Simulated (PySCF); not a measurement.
FGeH4NO2. Atoms are numbered in the order given.

```xyz
9

N     -1.7378    -0.4853    -0.0283
Ge    -0.0074    -0.0001    -0.0177
O      0.2758     1.7315    -0.0432
O      0.9145    -0.6362    -1.3627
F      0.6100    -0.6172     1.4810
H     -2.1544    -0.5886    -0.9488
H     -1.9339    -1.3066     0.5368
H     -0.2242     2.1990     0.6351
H      1.7034    -0.1108    -1.5411
```

Geometry: PBE0-D3(BJ)/def2-SVP. The structure was generated by enumeration, and PubChem lists no compound with its InChIKey, so it may never have been made. Other conformers were not sampled.

These are PySCF with PBE0/def2-TZVP values and carry that method's errors.

Atomic charges (e):

| atom | Löwdin | meta-Löwdin |
|---|---|---|
| N1 | -0.32 | -0.72 |
| Ge2 | 0.21 | 1.51 |
| O3 | -0.21 | -0.74 |
| O4 | -0.21 | -0.74 |
| F5 | -0.14 | -0.52 |
| H6 | 0.16 | 0.25 |
| H7 | 0.17 | 0.25 |
| H8 | 0.17 | 0.36 |
| H9 | 0.18 | 0.36 |
